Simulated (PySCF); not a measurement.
MP2, SCS-MP2 and SOS-MP2 from spin components

System: H4Al2F2O4, singlet, at a GFN2-xTB geometry (such geometries of metal compounds can be far from the true shape). Level: PySCF with MP2/STO-3G. Sums are taken with unrounded values, so a last digit can differ.

Input for PySCF:
```python
from pyscf import gto, scf, mp

mol = gto.M(
    atom='''
Al    1.35802016    0.01634405   -0.02034823
Al   -1.35802016   -0.01634405    0.02034823
F    -0.01434739    1.19837546    0.00502590
O     2.07830970    0.01884421    1.43971609
H     2.36678436    0.01854016    2.33571943
O     2.09992097    0.03132440   -1.47436273
H     2.17978210    0.03621964   -2.41360397
F     0.01434739   -1.19837546   -0.00502590
O    -2.09992097   -0.03132440    1.47436273
H    -2.17978210   -0.03621964    2.41360397
O    -2.07830970   -0.01884421   -1.43971609
H    -2.36678436   -0.01854016   -2.33571943
''',
    basis='sto-3g',
    verbose=4,
)

mf = scf.RHF(mol)
mf.kernel()

pt = mp.MP2(mf)
pt.kernel()
print('E(MP2) = %.10f' % pt.e_tot)
```

It gave an SCF energy of -972.069866 Eh, a same-spin correlation energy of -0.039414 Eh and an opposite-spin one of -0.161772 Eh.

Q: Work out the MP2, SCS-MP2 (6/5 and 1/3) and SOS-MP2 (1.3 and 0) correlation and total energies.

A: MP2: -0.161772 + (-0.039414) = -0.201186 Eh, total -972.271053 Eh, as the program printed. SCS-MP2: 1.2 × (-0.161772) + (-0.039414)/3 = -0.207265 Eh, total -972.277131 Eh. SOS-MP2: 1.3 × (-0.161772) = -0.210304 Eh, total -972.280170 Eh. Opposite spins carry 80 % of the MP2 correlation; same-spin pairs are already kept apart by exchange.
